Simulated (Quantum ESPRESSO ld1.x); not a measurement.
Results of a calculation; reference values are marked as such.
All-electron atom: Am LXXI in [Ar] 3d7.

Level of theory: Dirac Kohn-Sham, exchange-only B88, spin-unpolarised, spherical densities, point nucleus; open shells fill j = l - 1/2 first (ld1.x of Quantum ESPRESSO 7.5).

Energy parts (eV):
| part | energy |
|---|---|
| total | -693482 |
| kinetic | 895172 |
| electron-nucleus | -1668977 |
| Hartree | 88824 |
| exchange | -8501 |

Orbitals (lengths in bohr, moments of r in powers of bohr; r(max) is where P^2 peaks):
| orbital | occ. | eigenvalue (eV) | r(max) |
|---|---|---|---|
| 1s1/2 | 2 | -130511 | 0.007637 |
| 2s1/2 | 2 | -28730.2 | 0.04606 |
| 2p1/2 | 2 | -27935.4 | 0.03257 |
| 2p3/2 | 4 | -23396.9 | 0.04185 |
| 3s1/2 | 2 | -10674.6 | 0.1282 |
| 3p1/2 | 2 | -10341.8 | 0.1182 |
| 3p3/2 | 4 | -9203.73 | 0.1355 |
| 3d3/2 | 4 | -8730.17 | 0.1031 |
| 3d5/2 | 3 | -8495.67 | 0.1076 |

The highest occupied level is 3d5/2 at -8495.7 eV. Summed over all electrons, <r^2> = 0.3299 bohr^2, which gives a Langevin (diamagnetic) susceptibility term of -0.261 x 10^-6 cm^3/mol. For comparison, the ionisation energy in NIST's Atomic Spectra Database is 8590 eV (theoretical). In exact Kohn-Sham theory the highest level is minus the ionisation energy; the functional's error, spin-orbit coupling or QED terms that a run lacks, the filling of open shells and the uncertainty of a tabulated value can all part the two.

Run on one thread of a shared host, so times are rough (Intel(R) Xeon(R) Processor @ 2.60GHz): 0.63 s of CPU time, 0.67 s wall, 19 iterations on 2145 mesh points.

Beside tabulated values, note that spin-unpolarised runs miss the spin-polarisation part of the exchange energy of open shells.
